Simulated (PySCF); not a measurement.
CH, charge +1, singlet, geometry from GFN2-xTB (a state made from the parent by changing its charge); PBE0/6-31G*, TDA (PySCF).

Here is a job for PySCF.
```python
from pyscf import gto, scf, dft, tdscf

mol = gto.Mole()
mol.atom = '''
    C    -0.00000000   -0.00000000   -0.17147693
    H     0.00000000    0.00000000    1.02886157
'''
mol.basis = '6-31g*'
mol.charge = 1
mol.verbose = 4
mol.build()

mf = dft.RKS(mol)
mf.xc = 'pbe0'
mf.kernel()
td = mf.TDA()
td.nstates = 5
td.kernel()
td.analyze()
```

Task: Predict the main parts of the log of this PySCF run.

Result: 
```
PySCF version 2.14.0

[INPUT] verbose = 4
[INPUT] num. atoms = 2
[INPUT] num. electrons = 6
[INPUT] charge = 1
[INPUT] spin (= nelec alpha-beta = 2S) = 0
[INPUT] symmetry False subgroup None
[INPUT] Mole.unit = angstrom
[INPUT] Symbol           X                Y                Z      unit          X                Y                Z       unit  Magmom
[INPUT]  1 C      0.000000000000   0.000000000000  -0.171476930000 AA    0.000000000000   0.000000000000  -0.324044434381 Bohr   0.0
[INPUT]  2 H      0.000000000000   0.000000000000   1.028861570000 AA    0.000000000000   0.000000000000   1.944266587390 Bohr   0.0

nuclear repulsion = 2.64513990471854
number of shells = 8
number of NR pGTOs = 31
number of NR cGTOs = 16
basis = 6-31g*
ecp = {}

******** <class 'pyscf.dft.rks.RKS'> ********
method = RKS
initial guess = minao
damping factor = 0
level_shift factor = 0
DIIS = <class 'pyscf.scf.diis.CDIIS'>
diis_start_cycle = 1
diis_space = 8
diis_damp = 0
SCF conv_tol = 1e-09
SCF conv_tol_grad = None
SCF max_cycles = 50
direct_scf = True
direct_scf_tol = 1e-13
XC library pyscf.dft.libxc version 7.1.2
    S. Lehtola, C. Steigemann, M. J. T. Oliveira, and M. A. L. Marques,  SoftwareX 7, 1–5 (2018)
XC functionals = pbe0
    C. Adamo and V. Barone,  J. Chem. Phys. 110, 6158 (1999)
    M. Ernzerhof and G. E. Scuseria,  J. Chem. Phys. 110, 5029 (1999)
radial grids:
    Treutler-Ahlrichs [JCP 102, 346 (1995); DOI:10.1063/1.469408] (M4) radial grids

becke partition: Becke, JCP 88, 2547 (1988); DOI:10.1063/1.454033
pruning grids: <function nwchem_prune>
grids dens level: 3
symmetrized grids: False
atomic radii adjust function: <function treutler_atomic_radii_adjust>
small_rho_cutoff = 0
Set gradient conv threshold to 3.16228e-05
Initial guess from minao.
tot grids = 23928
init E= -38.2447048890337
  HOMO = -0.279192216444394  LUMO = -0.140032272562834  gap/eV = 3.78673
cycle= 1 E= -37.9627856316693  delta_E= 0.282  |g|= 0.387  |ddm|= 1.13
  HOMO = -0.808867922060835  LUMO = -0.63630751754868  gap/eV = 4.69561
cycle= 2 E= -38.0080133690508  delta_E= -0.0452  |g|= 0.185  |ddm|= 0.786
  HOMO = -0.724542293644393  LUMO = -0.530789090118264  gap/eV = 5.27229
cycle= 3 E= -38.0203698069741  delta_E= -0.0124  |g|= 0.0113  |ddm|= 0.26
  HOMO = -0.723943021416933  LUMO = -0.52927218785329  gap/eV = 5.29726
cycle= 4 E= -38.0204206962889  delta_E= -5.09e-05  |g|= 0.00135  |ddm|= 0.0193
  HOMO = -0.723533697929315  LUMO = -0.528823301893359  gap/eV = 5.29834
cycle= 5 E= -38.0204212909783  delta_E= -5.95e-07  |g|= 3.84e-05  |ddm|= 0.00173
  HOMO = -0.723540089996608  LUMO = -0.528827313241973  gap/eV = 5.29840
cycle= 6 E= -38.020421291493  delta_E= -5.15e-10  |g|= 2.53e-06  |ddm|= 5.57e-05
  HOMO = -0.723539005012115  LUMO = -0.528826372717821  gap/eV = 5.29840
Extra cycle  E= -38.0204212914951  delta_E= -2.1e-12  |g|= 6.54e-07  |ddm|= 4.82e-06
converged SCF energy = -38.0204212914951

******** <class 'pyscf.tdscf.rks.TDA'> for <class 'pyscf.dft.rks.RKS'> ********
nstates = 5 singlet
deg_eia_thresh = 1.000e-03
wfnsym = None
conv_tol = 1e-05
eigh lindep = 1e-12
eigh level_shift = 0
eigh max_cycle = 100

Excitation energies (eV)
[ 2.91968291  2.91968291 13.57649058 14.0049785  14.0049785 ]

** Singlet excitation energies and oscillator strengths **
Excited State   1:      2.91968 eV    424.65 nm  f=0.0103
       3 -> 5        -0.69949
Excited State   2:      2.91968 eV    424.65 nm  f=0.0103
       3 -> 4         0.69949
Excited State   3:     13.57649 eV     91.32 nm  f=0.6896
       3 -> 6        -0.69521
Excited State   4:     14.00498 eV     88.53 nm  f=0.4195
       2 -> 4         0.54830
       2 -> 5         0.43572
Excited State   5:     14.00498 eV     88.53 nm  f=0.4195
       2 -> 4         0.43572
       2 -> 5        -0.54830

** Transition electric dipole moments (AU) **
state          X           Y           Z        Dip. S.      Osc.
  1         0.0212      0.3785      0.0000      0.1437      0.0103
  2        -0.3785      0.0212      0.0000      0.1437      0.0103
  3        -0.0000      0.0000     -1.4399      2.0733      0.6896
  4         0.9527      0.5613     -0.0000      1.2226      0.4195
  5         0.5613     -0.9527     -0.0000      1.2226      0.4195

** Transition velocity dipole moments (imaginary part, AU) **
state          X           Y           Z        Dip. S.      Osc.
  1         0.0008      0.0136      0.0000      0.0002      0.0012
  2        -0.0136      0.0008      0.0000      0.0002      0.0012
  3        -0.0000      0.0000     -0.5534      0.3063      0.4092
  4         0.3267      0.1925     -0.0000      0.1438      0.1863
  5         0.1925     -0.3267     -0.0000      0.1438      0.1863

** Transition magnetic dipole moments (imaginary part, AU) **
state          X           Y           Z
  1        -1.3048      0.0732      0.0000
  2        -0.0732     -1.3048     -0.0000
  3         0.0000      0.0000     -0.0000
  4         0.0987     -0.1675     -0.0000
  5        -0.1675     -0.0987      0.0000
```
